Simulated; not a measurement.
Consider the formal exchange of groups at the Si–Si bond: `[SiH3][SiH2]CS` + fluoromethane → `FC[SiH2]CS` + SiH₄.

Gas-phase electronic energies from the program, PBE0-D4/def2-TZVP geometries. CCSD(T)/CBS is the MP2 limit (def2-TZVPP, def2-QZVPP) plus CCSD(T) − MP2 in def2-TZVPP, frozen cores. This one scheme is used for every species. DFT in def2-TZVPP. B3LYP here is the variant with VWN-RPA as its local correlation; programs differ in this. One conformer a species, not always the lowest.

Question: Is it downhill or uphill in electronic energy at CCSD(T)/CBS, and by how much? (Estimate.)

Answer: Computed: Uphill: ΔE = +17.3 kJ/mol.

Question: What do these levels give: PBE-D4, B3LYP-D4, ωB97X-V, ωB97M-V, B2PLYP, PBE, PBE0, HF/def2-TZVPP, SCS-MP2/def2-TZVPP, CCSD/def2-TZVPP, CCSD(T)/def2-TZVPP, CCSD/CBS(def2)? (An estimate is asked.)

Answer: Computed: PBE-D4 25.1, B3LYP-D4 15.7, ωB97X-V 14.5, ωB97M-V 8.7, B2PLYP 14.6, PBE 25.4, PBE0 25.0, HF/def2-TZVPP 12.6, SCS-MP2/def2-TZVPP 12.1, CCSD/def2-TZVPP 16.0, CCSD(T)/def2-TZVPP 16.6, CCSD/CBS(def2) 16.7 kJ/mol.

Largest T1 diagnostic among the species: 0.012.

Wall-clock times of runs on species here (5 to 12 atoms): PBE-D4/def2-TZVPP single point (4 runs), 0.6 to 2.4 s each; CCSD(T)/def2-TZVPP single point (4 runs), 1 s to 3.3 min each. They ran on 2 to 4 threads of Arm Neoverse V2 or Intel Xeon Platinum 8581C (where recorded). Some hosts were shared, so the times are rough. The program was a development build.
